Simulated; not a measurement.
Input (CCSD(T)/aug-cc-pVDZ):

Input:
```yaml
crystal:
  periodic: [false, false, false]
  atoms:
    - {symbol: O, position_ang: [1.15230197, -0.04300574, 0.03429933]}
    - {symbol: C, position_ang: [-0.04514173, 0.30991463, 0.00244234]}
    - {symbol: O, position_ang: [-1.09223509, -0.36937562, -0.03754919]}
    - {symbol: H, position_ang: [-0.20968472, 1.43956304, 0.01134476]}
basis:
  gaussian:
    orbitals: aug-cc-pVDZ
total_charge: -1
magnetization: {spin_polarized: false}
correlation: {method: ccsd_t, electrons: outside_noble_gas}
output: {forces: true}
```

End of the output:

```
WARN dft: RAYON_NUM_THREADS=1 ignored (pool sized by the plan → 1); use --threads N
Functional definition: HF
integrals: 0.06 GiB planned
761 factors; integrals over basis functions are off by at most 6.0e-4 eV
mean field: 0.16 GiB planned
mean field evaluation 1: about -5120.0909 eV, gradient 2.9e1 eV
mean field evaluation 2: about -5120.0923 eV, gradient 2.9e1 eV
mean field evaluation 4: about -5121.9718 eV, gradient 3.0e0 eV
mean field evaluation 8: about -5121.9987 eV, gradient 2.9e-4 eV
mean field evaluation 16: about -5121.9962 eV, gradient 1.6e-1 eV
mean field -5121.99868494 eV, -188.2299798561 hartree, gradient 8.4e-7 eV, S^2 0.000000; 0 other end points of the search recorded, 0 dependent functions left out
3 core orbitals not correlated
reference -5121.99868494 eV, -188.2299798561 hartree; 9, 9 occupied and 66, 66 virtual orbitals, 761 factors
densities: 0.29 GiB planned
second order -14.76063574 eV of doubles, -0.00000000 eV of singles
coupled cluster: 0.22 GiB planned
cycle   1  -14.28743135 eV  change    4.7e-1 eV  update   1.2e-1
cycle   2  -14.74285008 eV  change   -4.6e-1 eV  update   4.0e-2
cycle   3  -14.86018814 eV  change   -1.2e-1 eV  update   2.2e-2
cycle   4  -14.85528736 eV  change    4.9e-3 eV  update   6.6e-3
cycle   5  -14.84757527 eV  change    7.7e-3 eV  update   3.5e-3
cycle   6  -14.84863808 eV  change   -1.1e-3 eV  update   1.3e-3
cycle   7  -14.84903498 eV  change   -4.0e-4 eV  update   5.5e-4
cycle   8  -14.84879943 eV  change    2.4e-4 eV  update   2.5e-4
cycle   9  -14.84873999 eV  change    5.9e-5 eV  update   8.9e-5
cycle  10  -14.84883678 eV  change   -9.7e-5 eV  update   4.0e-5
cycle  11  -14.84878852 eV  change    4.8e-5 eV  update   1.8e-5
cycle  12  -14.84878424 eV  change    4.3e-6 eV  update   6.8e-6
perturbative correction -0.58283980 eV, -0.0214189675 hartree
the calculation of the forces begins
Total energy: -5137.43030897 eV, -188.7970815794 hartree
Atom 0 at     1.152302    -0.043006     0.034299 Å, force     1.351580    -0.406805     0.035854 eV/Å
Atom 1 at    -0.045142     0.309915     0.002442 Å, force    -0.151529     1.040306     0.008198 eV/Å
Atom 2 at    -1.092235    -0.369376    -0.037549 Å, force    -1.179464    -0.774835    -0.045166 eV/Å
Atom 3 at    -0.209685     1.439563     0.011345 Å, force    -0.020586     0.141334     0.001114 eV/Å
Dipole moment:    -0.041822     0.287121     0.002263 e Å
```
